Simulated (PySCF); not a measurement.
Isomers of C2H4BN. All species are isolated molecules in the gas phase. One relaxed conformer stands for each flexible species; it need not be the lowest. Strings in code marks are SMILES.

The dipole moment from two functionals at the same geometries (CAM-B3LYP-D3(BJ)/def2-TZVP), both in PySCF: PBE-D3(BJ)/def2-TZVP and TPSSh-D3(BJ)/def2-TZVP. 

| species | TPSSh-D3(BJ)/def2-TZVP (D) |
|---|---|
| `N(B)=C=C` | 1.23 |
| `CBC#N` | 3.43 |
| `NC1=CB1` | 2.88 |
| `N=C=BC` | 2.21 |
| `BC#CN` | 4.39 |
| `BNC#C` | 1.30 |

What does PBE-D3(BJ)/def2-TZVP give for each?


- `N(B)=C=C`: 1.33
- `CBC#N`: 3.42
- `NC1=CB1`: 2.97
- `N=C=BC`: 2.13
- `BC#CN`: 4.54
- `BNC#C`: 1.37
Over these rows, drawn at random from the members with no instability flagged (it was tested for open shells, ions and some series alone), PBE minus TPSSh-D3(BJ): mean +0.05 D, from -0.07 D to +0.15 D.
